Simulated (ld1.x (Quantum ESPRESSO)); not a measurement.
**Which change was made? (U, TM)**

- Element: uranium
- Generator: ld1.x (Quantum ESPRESSO) 7.5
- Type: norm-conserving Troullier–Martins (Kleinman–Bylander form)
- Functional: PBE
- Relativity: scalar-relativistic
- Frozen core: [Rn]
- Valence charge: 6
- Reference configuration: 5f3 6d1 7s2 7p0
- Partial waves: 7s (bound): rc 3.45 bohr; 7p (bound, empty): rc 3.45 bohr; 6d (bound): rc 4.00 bohr; 5f (bound): rc 1.70 bohr
- Local potential: all-electron potential smoothed inside 2.30 bohr (lloc = -2)
- Core correction: a·sin(br)/r model core inside 1.25 bohr

Cutoffs, loose and tight: the cutoffs (Ry, on a coarse ladder) from which the occupation-weighted sum of valence levels, in a spherical-Bessel basis at the reference potential, stays within 10 and 1 mRy of its value at 400 Ry. They do not see the model core or the augmentation charge, which bear on the density cutoff. Test errors are all-electron minus pseudo excitation energies from the reference, over the configurations 5f3 6d1 7s1 7p0; 5f3 6d1 7s0 7p0; 5f3 6d0 7s0 7p0; 5f3 6d2 7s0 7p0; 5f2 6d2 7s2 7p0; 5f4 6d0 7s1 7p0; 5f3 6d1 7s0 7p2; variants that change the core or the reference have their own tests. The largest error is taken over the tests solved by every variant that gives reliable tests at all, those not shown here included: 5f3 6d1 7s0 7p0; 5f3 6d1 7s1 7p0; 5f3 6d2 7s0 7p0; 5f4 6d0 7s1 7p0.

The base gives: outcome: generated; cutoff, loose: 90 Ry; cutoff, tight: 100 Ry; bound ghosts: s, p; largest test error (meV): -418.

(1) After one change the result is: outcome: generated; cutoff, loose: 120 Ry; cutoff, tight: 140 Ry; bound ghosts: p, s; largest test error (meV): -311. Which change was it?
A. local potential all-electron potential smoothed inside 4.18 bohr (lloc = -2)
B. all radii but the core radius scaled by about 0.74 (s 2.56, p 2.56, d 2.96, f 1.26 bohr); local potential all-electron potential smoothed inside 1.70 bohr (lloc = -2)
C. wave 5f (bound): rc 1.70 bohr becomes 5f (bound): rc 2.30 bohr

Answers

(1) B. The others give: wave 5f (bound): rc 1.70 bohr becomes 5f (bound): rc 2.30 bohr → outcome: generated; cutoff, loose: 60 Ry; cutoff, tight: 70 Ry; bound ghosts: s, p; largest test error (meV): -341 | local potential all-electron potential smoothed inside 4.18 bohr (lloc = -2) → outcome: generated; cutoff, loose: 90 Ry; cutoff, tight: 100 Ry; bound ghosts: none; largest test error (meV): -542.

Time and hardware: 4 timed runs behind this needed 2.4 to 3.6 s of wall time each, on one thread (processor not recorded).
